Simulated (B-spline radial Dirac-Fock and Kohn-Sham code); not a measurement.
**Form factor and incoherent scattering function of Th²⁷⁺**

System: Th²⁷⁺, configuration [Kr] 4d10 4f14 5s2 5p1.

Level of theory: relativistic Hartree-Fock (Dirac-Fock) wave functions, averaged over the configuration; a B-spline atomic structure program. f₀ is the Fourier transform of the spherical electron density, S the Waller-Hartree incoherent function, and s = sin θ/λ.

| s (Å⁻¹) | f₀ | S |
| --- | --- | --- |
| 0 | 63.000 | 0.000 |
| 0.05 | 62.878 | 0.107 |
| 0.1 | 62.515 | 0.424 |
| 0.15 | 61.918 | 0.935 |
| 0.2 | 61.099 | 1.620 |
| 0.25 | 60.075 | 2.450 |
| 0.3 | 58.865 | 3.395 |
| 0.35 | 57.491 | 4.426 |
| 0.4 | 55.978 | 5.514 |
| 0.45 | 54.350 | 6.634 |
| 0.5 | 52.632 | 7.768 |
| 0.6 | 49.024 | 10.026 |
| 0.7 | 45.329 | 12.223 |
| 0.8 | 41.693 | 14.343 |
| 0.9 | 38.221 | 16.385 |
| 1 | 34.985 | 18.349 |
| 1.1 | 32.024 | 20.229 |
| 1.2 | 29.356 | 22.019 |
| 1.4 | 24.889 | 25.330 |
| 1.6 | 21.477 | 28.320 |
| 1.8 | 18.935 | 31.071 |
| 2 | 17.055 | 33.635 |
| 2.5 | 14.039 | 39.244 |
| 3 | 11.922 | 43.550 |
| 3.5 | 10.014 | 46.709 |
| 4 | 8.342 | 49.099 |
| 5 | 6.085 | 52.575 |
| 6 | 4.984 | 54.995 |

f₀ starts at the number of electrons, 63, and has fallen to half at s ≈ 1.12 Å⁻¹. The sum of ⟨r²⟩ over the electrons is 6.629 bohr².

Values without a named source are computed, but for edge energies of neutral atoms, which are taken from tables.
